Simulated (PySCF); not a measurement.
Computed shifts of a molecule C₄H₃NO, PBE/pcSseg-1 run with PySCF, GIAO, gas phase, equivalent atoms averaged, in ppm (number of nuclei): ¹⁵N: 327.6 (1). ¹³C: 144.7 (1), 126.9 (1), 115.8 (1), 85.0 (1). ¹H: 6.62 (1), 5.48 (2). References: ¹⁵N against NH3 (σ = 267.0 ppm); ¹³C against TMS (σ = 182.0 ppm); ¹⁷O against H2O (σ = 334.3 ppm); ¹H against TMS (σ = 31.49 ppm), references at their B3LYP-D3(BJ)/def2-TZVP geometries, non-relativistic. The structure is a stationary point at B3LYP-D3(BJ)/def2-SVP. Other conformers were not sampled.

Task: Pick the molecule that these values belong to.
A. N#CC1=CCO1
B. C#CC1=NCO1
C. O=C1C=CN=C1
D. C#C/C=N/C=O

Result: A, N#CC1=CCO1
